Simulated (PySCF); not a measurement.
Frontier orbitals and the lowest excitations

Compound: (MeGaAsH)3 ring, C3H12As3Ga3.
Structure used (PBE0-D3(BJ)/def2-SVP), in Å, numbered top down from 1:
```xyz
21
C3H12As3Ga3 angstrom
Ga    -1.4606   -0.6222    0.6494
C     -3.3167   -0.6990   -0.0103
As     0.2698   -1.7718   -0.6139
Ga     1.0756    0.3976   -1.3373
C      0.6163    1.0613   -3.1350
As     2.4130    1.7703    0.1563
Ga     1.3358    0.4667    1.8836
C      2.3360   -1.1099    2.5294
As    -0.9376    0.6012    2.6879
H     -4.0098   -0.1710    0.6595
H     -3.6338   -1.7499   -0.0994
H     -3.3666   -0.2479   -1.0138
H     -0.6253   -1.9750   -1.8346
H     -0.3778    1.5359   -3.0848
H      0.5600    0.2339   -3.8575
H      1.3398    1.8114   -3.4842
H      1.3340    2.8461    0.0226
H      3.1094   -1.4215    1.8124
H      2.8313   -0.8560    3.4815
H      1.6609   -1.9580    2.7184
H     -1.3407    1.8739    1.9402
```

Level of theory: TDDFT CAM-B3LYP/def2-SVPD, vertical, gas phase, core orbitals frozen in the response (PySCF). The CAM-B3LYP/def2-SVPD calculation is non-relativistic and has no spin–orbit coupling, an omission that weighs most on arsenic and gallium.

Frontier orbitals with the atoms that hold most of them (Löwdin shares over 4%, at most four atoms; ? is withheld):

| orbital | ε (eV) | atoms |
| --- | --- | --- |
| HOMO-3 | -8.45 | As9 18%, As6 15%, Ga7 14%, C8 12% |
| HOMO-2 | -8.14 | As6 25%, As9 18%, As3 14%, Ga4 12% |
| HOMO-1 | -7.91 | As3 41%, As9 12%, Ga1 11%, Ga4 10% |
| HOMO | -7.55 | ? |
| LUMO | -1.15 | ? |
| LUMO+1 | -0.46 | Ga7 32%, Ga1 13%, Ga4 12%, As3 8% |
| LUMO+2 | 0.08 | Ga1 17%, Ga7 16%, Ga4 14%, As3 9% |

Give the leading atoms of the HOMO.

As9 (bonded to 2 Ga and H) 32%; As6 (bonded to 2 Ga and H) 30%; Ga7 (bonded to 2 As and C) 13%; As3 (bonded to 2 Ga and H) 6%. By element: arsenic 68%, gallium 13% or more.

Give the leading atoms of the LUMO.

Ga4 (bonded to 2 As and C) 24%; Ga1 (bonded to 2 As and C) 24%; As3 (bonded to 2 Ga and H) 17%; As9 (bonded to 2 Ga and H) 7%. By element: gallium 48% or more, arsenic 24% or more.

The HOMO–LUMO gap is 6.39 eV. Where does the response calculation put the lowest singlet, and from which orbitals?

S1 is at 3.71 eV (f = 0.0018), 2.68 eV below the gap, made of HOMO→LUMO (91%). Without the coupling terms of the response equations the lowest excitation would equal the gap.

Give energy, strength and leading configuration of S1, S2, S3, S4, S7 and S8, and follow the Löwdin shares of the leading atoms from the occupied to the empty orbital.

- S1 (3.71 eV, f 0.0018), HOMO→LUMO (91%): As9 32% → 7%, As6 30% → at most 8%, Ga4 at most 6% → 24%, Ga1 at most 6% → 24%
- S2 (3.85 eV, f 0.011), HOMO-1→LUMO (94%): As3 41% → 17%, As9 12% → 7%, Ga4 10% → 24%, Ga1 11% → 24%
- S3 (4.01 eV, f 0.0009), HOMO-2→LUMO (82%): As6 25% → at most 8%, As9 18% → 7%, Ga4 12% → 24%, Ga1 at most 13% → 24%
- S4 (4.24 eV, f 0.0055), HOMO→LUMO+1 (74%): As9 32% → at most 8%, As6 30% → at most 8%, Ga7 13% → 32%, Ga1 at most 6% → 13%
- S7 (4.73 eV, f 0.012), HOMO-1→LUMO+1 (75%): As3 41% → 8%, As9 12% → at most 8%, Ga7 at most 10% → 32%, Ga1 11% → 13%
- S8 (4.89 eV, f 0.0000), HOMO-2→LUMO+1 (86%): As6 25% → at most 8%, As9 18% → at most 8%, Ga7 at most 13% → 32%, Ga1 at most 13% → 13%

Löwdin shares depend on the basis, the more so with diffuse functions.

One conformer stands for the species.

The TDDFT CAM-B3LYP/def2-SVPD run behind this (21 atoms in its input) took 2.5 min of wall time on 2 threads of AMD EPYC 9R45, with a peak memory of 4 GiB. The host was shared with other jobs, which can slow a run.
